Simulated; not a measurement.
Reactions of `[SiH3][SiH2][O][SnH3]`.

Program: an electronic-structure code. Geometries: PBE0-D4/def2-TZVP. ΔE: electronic, gas phase. CBS: MP2 limit from def2 TZ/QZ plus the TZ coupled-cluster correction, frozen cores. This one scheme is used for every species. DFT in def2-TZVPP. B3LYP here is the variant with VWN-RPA as its local correlation; programs differ in this. def2 core potentials past Kr. For Ge, Sc, Se, Sn outer-core shells are correlated without core-valence functions, which leaves a few kJ/mol of doubt a bond. Scalar relativity is left out up to krypton. Each species was taken in one conformer, which may not be the lowest.

```json
{"reaction": "`[SiH3][SiH2][O][SnH3]` + NH₃ → `N[SiH2][O][SnH3]` + SiH₄", "B3LYP-D4 (kJ/mol)": "-72", "ωB97M-V (kJ/mol)": "-80", "PBE-D4 (kJ/mol)": "-57", "ωB97X-V (kJ/mol)": "-73", "CCSD(T)/CBS(def2) (kJ/mol)": "-74"}
{"reaction": "`[SiH3][SiH2][O][SnH3]` + `[OH][Ge][OH]` → `[OH][Ge][O][SiH3]` + `[SiH3][O][SnH3]`", "B3LYP-D4 (kJ/mol)": "-108", "ωB97M-V (kJ/mol)": "-112", "PBE-D4 (kJ/mol)": "-83", "ωB97X-V (kJ/mol)": "-107", "CCSD(T)/CBS(def2) (kJ/mol)": "-110"}
{"reaction": "`[SiH3][SiH2][O][SnH3]` → `[SiH3][O][SnH3]` + `[SiH2]`", "B3LYP-D4 (kJ/mol)": "231", "ωB97M-V (kJ/mol)": "224", "PBE-D4 (kJ/mol)": "249", "ωB97X-V (kJ/mol)": "244", "CCSD(T)/CBS(def2) (kJ/mol)": "233"}
{"reaction": "`[SiH3][SiH2][O][SnH3]` + H₂ → `[SiH3][SiH3]` + `[OH][SnH3]`", "B3LYP-D4 (kJ/mol)": "80", "ωB97M-V (kJ/mol)": "77", "PBE-D4 (kJ/mol)": "68", "ωB97X-V (kJ/mol)": "76", "CCSD(T)/CBS(def2) (kJ/mol)": "81"}
{"reaction": "`[SiH3][SiH2][O][SnH3]` + `[OH][Sc]([Cl])[Cl]` → `[SiH3][O][Sc]([Cl])[Cl]` + `[SiH3][O][SnH3]`", "B3LYP-D4 (kJ/mol)": "-109", "ωB97M-V (kJ/mol)": "-111", "PBE-D4 (kJ/mol)": "-84", "ωB97X-V (kJ/mol)": "-107", "CCSD(T)/CBS(def2) (kJ/mol)": "-113"}
{"reaction": "`[SiH3][SiH2][O][SnH3]` + `CB(O)F` → `CB(F)O[SiH3]` + `[SiH3][O][SnH3]`", "B3LYP-D4 (kJ/mol)": "-86", "ωB97M-V (kJ/mol)": "-90", "PBE-D4 (kJ/mol)": "-60", "ωB97X-V (kJ/mol)": "-85", "CCSD(T)/CBS(def2) (kJ/mol)": "-88"}
{"reaction": "`[SiH3][SiH2][O][SnH3]` + H₂S → `[SH][SnH3]` + `O[SiH2][SiH3]`", "B3LYP-D4 (kJ/mol)": "-20", "ωB97M-V (kJ/mol)": "-23", "PBE-D4 (kJ/mol)": "-30", "ωB97X-V (kJ/mol)": "-20", "CCSD(T)/CBS(def2) (kJ/mol)": "-19"}
{"reaction": "`[SiH3][SiH2][O][SnH3]` + `B[SeH]` → `B[Se][SiH2][SiH3]` + `[OH][SnH3]`", "B3LYP-D4 (kJ/mol)": "45", "ωB97M-V (kJ/mol)": "42", "PBE-D4 (kJ/mol)": "27", "ωB97X-V (kJ/mol)": "44", "CCSD(T)/CBS(def2) (kJ/mol)": "41"}
{"reaction": "`[SiH3][SiH2][O][SnH3]` + `OB(O)F` → `OB(F)O[SiH3]` + `[SiH3][O][SnH3]`", "B3LYP-D4 (kJ/mol)": "-90", "ωB97M-V (kJ/mol)": "-94", "PBE-D4 (kJ/mol)": "-64", "ωB97X-V (kJ/mol)": "-90", "CCSD(T)/CBS(def2) (kJ/mol)": "-91"}
{"reaction": "`[SiH3][SiH2][O][SnH3]` + `C=C(N)S` → `C=C(N)S[SiH3]` + `[SiH3][O][SnH3]`", "B3LYP-D4 (kJ/mol)": "-62", "ωB97M-V (kJ/mol)": "-68", "PBE-D4 (kJ/mol)": "-53", "ωB97X-V (kJ/mol)": "-62", "CCSD(T)/CBS(def2) (kJ/mol)": "-65"}
```

Largest T1 diagnostic: 0.015, for `[OH][Ge][OH]`.

Wall times of runs on species here (2 to 12 atoms): PBE-D4/def2-TZVPP single point (24 runs), 0.1 to 5.5 s each; B3LYP-D4/def2-TZVPP single point (24 runs), 0.1 to 10 s each; B97M-V/def2-TZVPP single point (22 runs), 0.15 to 19 s each; wB97M-V/def2-TZVPP single point (24 runs), 0.15 to 25 s each; PBE0-D4/def2-TZVP relaxation (24 runs), 0.15 s to 2.5 min each; PBE0-D4/def2-TZVP vibrational analysis (22 runs), 0.15 s to 4.2 min each. They ran on 2 to 4 threads of various AMD EPYC, Arm Neoverse and Intel Xeon processors (where recorded). Some hosts were shared, so the times are rough. The program was a development build.
